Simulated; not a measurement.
The oxygen ion O4+, 4 electrons, occupied as [He] 2s2. Calculated with a radial shooting solver on a logarithmic mesh with Libxc functionals: scalar-relativistic Kohn-Sham, exchange-only LDA, spin-unpolarised, spherical densities, point nucleus.

X-ray form factor f0, the Fourier transform of the density (f0(0) = 4):

sin(theta)/lambda (1/angstrom),f0 (electrons)
0.05,3.960
0.1,3.846
0.15,3.669
0.2,3.446
0.25,3.198
0.3,2.943
0.4,2.468
0.5,2.095
0.6,1.834
0.8,1.543
1,1.381
1.25,1.203
1.5,1.021
2,0.692

The run behind this needed 0.03 s of wall time on one thread (processor not recorded).
